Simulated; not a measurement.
Reaction (atomization): `[CH3][Ge]([OH])([OH])[SiH3]` → C• + Ge• + 8 H• + 2 O• + Si•

Gas-phase electronic energies from the program, PBE0-D4/def2-TZVP geometries. CCSD(T)/CBS adds triple-zeta CCSD(T) − MP2 to the extrapolated MP2 energy (def2 sets, frozen cores). This one scheme is used for every species, atoms too. Functionals use def2-TZVPP. B3LYP here is the variant with VWN-RPA as its local correlation; programs differ in this. No spin–orbit coupling; open shells (•) take unrestricted orbitals. Spin–orbit coupling would lower the free atoms: a little for C, O, Si; clearly for Ge. Bonds to Ge are less sure, by a few kJ/mol each and by 10 to 20 or more in all where they break to atoms, as the def2 sets lack core-valence functions. Scalar relativity is left out up to krypton. Each species was taken in one conformer, which may not be the lowest.

`[CH3][Ge]([OH])([OH])[SiH3]`:

Cartesian coordinates in Å:
```
C -0.976 0.569 1.545
Ge 0.272 -0.150 0.244
O 1.813 0.651 0.673
O 0.483 -1.913 0.451
Si -0.231 0.086 -2.079
H -1.102 1.642 1.390
H -1.945 0.077 1.455
H -0.581 0.407 2.549
H 2.545 0.355 0.127
H 0.719 -2.151 1.352
H 0.935 -0.360 -2.886
H -1.422 -0.727 -2.438
H -0.510 1.515 -2.382
```

```csv
level,ΔE (kcal/mol)
r2SCAN-D4,1065.9
PBE,1064.8
B3LYP,1049.1
MP2/CBS(def2),1081.9
```

Q: What does CCSD(T)/CBS give? (An estimate is asked.)

A: Computed: +1070.9 kcal/mol. The listed levels differ from it by -5.0, -6.1, -21.8, 11.0 kcal/mol.

Largest T1 diagnostic among the species: 0.012.

In def2-TZVPP, CCSD(T) changes the Hartree–Fock value by +278.0 kcal/mol (the triples alone add +14.6 kcal/mol) and MP2 changes it by +289.1 kcal/mol; breaking electron pairs costs correlation energy, which Hartree–Fock lacks. From PBE to PBE0 (25 % exact exchange), in def2-TZVPP and without D4, ΔE moves by −16.1 kcal/mol: exact exchange takes away binding that semilocal exchange gives to molecules.

For atomizations the MP2-based limit and the directly extrapolated one differ by several kJ/mol either way, and by 10 to 25 for some Ge, Se and Sn compounds, so smaller differences from it don't rank the levels.

Wall times of runs on species here (13 atoms): r2SCAN-D4/def2-TZVPP single point, 2.4 s; PBE0-D4/def2-TZVPP single point, 2.8 s; CCSD(T)/def2-TZVPP single point, 5.5 s; PBE0-D4/def2-TZVP relaxation, 54 s. They ran on one NVIDIA H100 GPU, with 2 threads of AMD EPYC 7R13. The hosts and some GPUs were shared with other jobs. The program was a development build.
